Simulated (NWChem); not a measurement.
C2H10Al2; SMILES of its parts [CH3][AlH2].[CH3][AlH2]

```xyz
14

Al    -0.0014    -1.2861     0.0183
Al     0.0014     1.2861     0.0183
C      1.6795    -0.0017    -0.2782
H      2.2037    -0.8547     0.1946
H      2.2057     0.8499     0.1950
H      1.9482    -0.0018    -1.3451
H     -0.0018    -1.8092     1.5184
H     -0.0022    -2.2369    -1.2512
C     -1.6795     0.0017    -0.2782
H     -2.2037     0.8547     0.1946
H     -2.2057    -0.8499     0.1950
H     -1.9482     0.0018    -1.3451
H      0.0018     1.8092     1.5184
H      0.0022     2.2369    -1.2512
```
Atoms are numbered in this order, from 1.

Level: PBE0/def2-SVP (NWChem), optimised geometry, unscaled harmonic frequencies. 

Problem. List the harmonic frequencies with IR intensities, and the thermochemistry.

Solution. 
| frequency (cm⁻¹) | IR intensity (km/mol) |
|---|---|
| 112 | 8.2 |
| 186 | 0.0 |
| 195 | 3.8 |
| 293 | 0.0 |
| 344 | 4.4 |
| 380 | 40.7 |
| 429 | 29.5 |
| 433 | 0.5 |
| 474 | 2.8 |
| 494 | 5.6 |
| 495 | 0.0 |
| 524 | 28.1 |
| 566 | 0.0 |
| 617 | 294.5 |
| 693 | 228.6 |
| 723 | 0.0 |
| 731 | 387.1 |
| 739 | 376.6 |
| 754 | 12.5 |
| 766 | 104.1 |
| 1265 | 50.9 |
| 1266 | 0.1 |
| 1414 | 4.1 |
| 1418 | 1.3 |
| 1419 | 0.0 |
| 1420 | 10.0 |
| 1929 | 106.0 |
| 1938 | 219.5 |
| 1941 | 112.5 |
| 1946 | 234.1 |
| 3028 | 0.2 |
| 3029 | 7.2 |
| 3091 | 0.0 |
| 3093 | 5.3 |
| 3165 | 1.1 |
| 3166 | 0.1 |

```json
{
  "zero_point_energy": "63.6 kcal/mol",
  "thermal correction to the enthalpy at 298.15 K (with zero-point energy)": "69.3 kcal/mol",
  "heat capacity Cv": "31.7 cal/(mol K)",
  "entropy at 298.15 K and 1 atm (symmetry number 2)": "82.7 cal/(mol K)",
  "dipole_moment": "0.56 D"
}
```

Rigid rotor and harmonic oscillator.
